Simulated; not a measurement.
Species: Er IV. Configuration: [Xe] 4f10.5 5f0.5 (fractional occupations, a model configuration).

Method: scalar-relativistic Kohn-Sham, PBE, spin-polarised, spherical densities, finite nucleus; open shells are filled with parallel spins first (spin-orbit coupling, left out, can overturn this in heavy ions); Fermi nuclear charge, rms radius 5.2516 fm; computed with a radial shooting solver on a logarithmic mesh with Libxc functionals.

Energy parts (Ry):
part                       energy
total                 -26165.9350
kinetic                28363.4071
electron-nucleus      -64024.7742
Hartree                10048.0631
exchange-correlation    -552.6311

Orbitals (lengths in bohr, moments of r in powers of bohr; r(90%) holds 90 % of the orbital's charge):
1s up: occ. 1; eigenvalue (Ry) -4218.948; r(90%) 0.0369; <r> 0.02037; <1/r> 77.54; <r^4> 8.645e-07
1s down: occ. 1; eigenvalue (Ry) -4218.948; r(90%) 0.0369; <r> 0.02037; <1/r> 77.54; <r^4> 8.645e-07
2s up: occ. 1; eigenvalue (Ry) -711.2767; r(90%) 0.134; <r> 0.08647; <1/r> 18.05; <r^4> 0.0001344
2s down: occ. 1; eigenvalue (Ry) -711.2739; r(90%) 0.134; <r> 0.08647; <1/r> 18.05; <r^4> 0.0001344
2p up: occ. 3; eigenvalue (Ry) -629.5095; r(90%) 0.125; <r> 0.07672; <1/r> 16.67; <r^4> 0.0001022
2p down: occ. 3; eigenvalue (Ry) -629.5074; r(90%) 0.125; <r> 0.07672; <1/r> 16.67; <r^4> 0.0001022
3s up: occ. 1; eigenvalue (Ry) -161.8016; r(90%) 0.330; <r> 0.2254; <1/r> 6.655; <r^4> 0.005081
3s down: occ. 1; eigenvalue (Ry) -161.6840; r(90%) 0.330; <r> 0.2253; <1/r> 6.659; <r^4> 0.005072
3p up: occ. 3; eigenvalue (Ry) -136.9211; r(90%) 0.336; <r> 0.2246; <1/r> 6.218; <r^4> 0.005368
3p down: occ. 3; eigenvalue (Ry) -136.8037; r(90%) 0.336; <r> 0.2245; <1/r> 6.221; <r^4> 0.005356
3d up: occ. 5; eigenvalue (Ry) -105.7413; r(90%) 0.317; <r> 0.2039; <1/r> 5.893; <r^4> 0.004216
3d down: occ. 5; eigenvalue (Ry) -105.6518; r(90%) 0.317; <r> 0.2037; <1/r> 5.896; <r^4> 0.004202
4s up: occ. 1; eigenvalue (Ry) -34.42768; r(90%) 0.729; <r> 0.5074; <1/r> 2.815; <r^4> 0.1227
4s down: occ. 1; eigenvalue (Ry) -34.18185; r(90%) 0.729; <r> 0.5075; <1/r> 2.814; <r^4> 0.1229
4p up: occ. 3; eigenvalue (Ry) -26.22736; r(90%) 0.782; <r> 0.5378; <1/r> 2.578; <r^4> 0.1618
4p down: occ. 3; eigenvalue (Ry) -25.98576; r(90%) 0.782; <r> 0.5380; <1/r> 2.576; <r^4> 0.1622
4d up: occ. 5; eigenvalue (Ry) -15.23432; r(90%) 0.872; <r> 0.5806; <1/r> 2.281; <r^4> 0.2483
4d down: occ. 5; eigenvalue (Ry) -14.99733; r(90%) 0.873; <r> 0.5813; <1/r> 2.278; <r^4> 0.2503
4f up: occ. 7; eigenvalue (Ry) -3.19252; r(90%) 1.25; <r> 0.7405; <1/r> 1.743; <r^4> 1.238
4f down: occ. 3.5; eigenvalue (Ry) -2.97739; r(90%) 1.28; <r> 0.7540; <1/r> 1.724; <r^4> 1.389
5s up: occ. 1; eigenvalue (Ry) -6.45192; r(90%) 1.74; <r> 1.213; <1/r> 1.095; <r^4> 3.994
5s down: occ. 1; eigenvalue (Ry) -6.34067; r(90%) 1.75; <r> 1.221; <1/r> 1.086; <r^4> 4.104
5p up: occ. 3; eigenvalue (Ry) -4.44213; r(90%) 2.04; <r> 1.403; <1/r> 0.9304; <r^4> 7.491
5p down: occ. 3; eigenvalue (Ry) -4.35928; r(90%) 2.06; <r> 1.414; <1/r> 0.9211; <r^4> 7.718
5f up: occ. 0.5; eigenvalue (Ry) -0.80886; r(90%) 6.61; <r> 4.497; <1/r> 0.2687; <r^4> 786.4

The highest occupied level is 5f up at -11.005 eV. The electron density at the nucleus is 9.197e+05 e/bohr^3 (large components only). Summed over all electrons, <r^2> = 43.14 bohr^2, which gives a Langevin (diamagnetic) susceptibility term of -34.2 x 10^-6 cm^3/mol. Spin moment in Bohr magnetons: 4. The spin density at the nucleus is 0.53 e/bohr^3 (1s 0.01, 2s -0.81, 3s -12.03, 4s 3.23, 5s 10.13).

Timing: the run behind this needed 0.29 s of wall time on one thread (processor not recorded).
